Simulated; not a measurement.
Species: the gallium ion Ga3+. Configuration: [Ar] 3d10 (the NIST ground configuration).

All-electron calculation, Dirac Kohn-Sham, RPBE, spin-unpolarised, spherical densities, point nucleus. Program: a radial shooting solver on a logarithmic mesh with Libxc functionals.

Energy parts (Ry):
| part | energy |
|---|---|
| total | -3884.23460 |
| kinetic | 3961.47764 |
| electron-nucleus | -9302.75911 |
| Hartree | 1607.11359 |
| exchange-correlation | -150.06672 |

Orbitals (lengths in bohr, moments of r in powers of bohr):
orbital  occ.  eigenvalue (Ry)      <r>
1s1/2       2        -754.2567  0.04859
2s1/2       2        -95.20805   0.2175
2p1/2       2        -84.54376   0.1883
2p3/2       4        -82.51095   0.1918
3s1/2       2        -13.35852   0.6517
3p1/2       2         -9.91132   0.6714
3p3/2       4         -9.64546   0.6820
3d3/2       4         -3.86917   0.7840
3d5/2       6         -3.83458   0.7892

The highest occupied level is 3d5/2 at -52.172 eV. The density falls to 0.001 e/bohr^3 at r = 2.59 bohr.

Timing: the calculation behind this took 0.08 s (wall time) on one thread (processor not recorded).
